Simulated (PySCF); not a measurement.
## A fit for the $^{29}$Si shielding

GIAO PBE0/pcSseg-1 on GFN2-xTB geometries (PySCF 2.14.0 with density-fitted response routines, gas phase, non-relativistic):

| SMILES | Hirshfeld charge (e) of Si | σ(Si) (ppm) |
| --- | --- | --- |
| C=C1[C@@H](CO)[C@@H]1O[SiH2]F | 0.470 | 380.4 |
| C=C[C@@H]1C(=C)[C@@H]1O[SiH2]F | 0.464 | 384.8 |
| C=C1[C@@H](O)[C@@H]1O[SiH2]F | 0.480 | 375.8 |
| C=C1[C@@H](CF)[C@H]1O[SiH2]F | 0.476 | 380.0 |
| C=C1[C@@H](O[SiH2]F)[C@@H]1C1CC1 | 0.476 | 378.3 |
| C=CC[C@@H]1C(=C)[C@H]1O[SiH2]F | 0.477 | 377.4 |
| C=C1[C@@H](OCC)[C@H]1O[SiH2]F | 0.425 | 391.5 |
| C=C1[C@@H](C(=O)O)[C@@H]1O[SiH2]F | 0.488 | 373.3 |
| C=C1[C@@H](O[SiH2]F)[C@H]1C(F)F | 0.480 | 377.9 |
| C=C1[C@@H](OC=O)[C@@H]1O[SiH2]F | 0.480 | 370.8 |
| C=C1[C@@H](OC)[C@@H]1O[SiH2]F | 0.468 | 381.2 |

**Question.** Fit σ(Si) as a line in the Hirshfeld charge of Si. How well does it hold?

**Answer.** σ = 521.3 − 301.5 x, with x in e; correlation -0.90, rms deviation 2.3 ppm, largest 5.8 ppm at `C=C1[C@@H](OC=O)[C@@H]1O[SiH2]F`. A charge says how many electrons sit at the atom, not how easily they circulate, so such a line holds only within like compounds.

**Question.** A further member, `C=C1C[C@H]1O[SiH2]F`, has x = 0.477. What does the line predict, and what does the calculation give?

**Answer.** The line gives 377.5 ppm; the calculation 377.5 ppm, a difference of 0.0 ppm, within the usual scatter of the fit.

Time and hardware: 12 timed runs behind this (PBE0/pcSseg-1 NMR shielding; inputs of 14 to 21 atoms) needed 45 s to 1.9 min of wall time each (median 77 s), on one thread of Arm Neoverse N1. The hosts were shared with other jobs, which can slow a run.
